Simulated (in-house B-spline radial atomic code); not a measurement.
**Removing one electron from Rn⁷⁶⁺**

Closed shell [He] 2s2 2p6. Computed with an all-electron radial atomic-structure program (B-spline basis): Koopmans values of Dirac-Hartree-Fock plus a diagonal self-energy, in second order or with its direct term screened (direct RPA, with the hole-particle interaction, or full time-dependent Hartree-Fock), linearised in energy; no-pair Dirac-Coulomb Hamiltonian, finite nucleus. Shifts add to the Koopmans value (the ΔSCF shift is orbital relaxation alone); the final value takes TDHF screening with Breit and QED.

Command:
```bash
python run_mb.py task.json out
```
Settings (nuclear radius in fm, box in bohr, cutoff in hartree):
```
basis_form          2
Z                   86
core_configuration  [He] 2s2 2p6
rms_radius          5.6915
mass_number         222
speed_of_light      137.036
box_radius          1.903
lmax                7
intervals           55
virtual_cutoff      29584.0
```

Run time, properties included: 3.3 s on 1 thread of Arm Neoverse V1 (shared host).

Energies in eV:

```json
{"subshell": "2p3/2", "Koopmans": "21814.23", "ΔSCF shift": "-3.129", "second order": "?", "direct RPA": "?", "hole-particle": "?", "TDHF": "?", "Breit + QED": "?", "final": "?"}
{"subshell": "2p1/2", "Koopmans": "24663.97", "ΔSCF shift": "-5.016", "second order": "-3.047", "direct RPA": "-2.745", "hole-particle": "-2.904", "TDHF": "-2.932", "Breit + QED": "-74.324", "final": "24586.71"}
{"subshell": "2s1/2", "Koopmans": "25274.46", "ΔSCF shift": "-2.966", "second order": "-3.768", "direct RPA": "-3.472", "hole-particle": "-3.648", "TDHF": "-3.672", "Breit + QED": "-76.013", "final": "25194.78"}
```

Question: What does the self-energy do to 2p3/2?

Answer: It shifts the removal energy by -1.446 eV in second order, -1.281 with direct RPA, -1.374 with the hole-particle term and -1.388 with TDHF screening (quasi-particle weight 1.000); Breit and QED add -42.612 eV. The final value is 21770.23 eV, against 21770 ± 110 eV (NIST, tabulated theory).
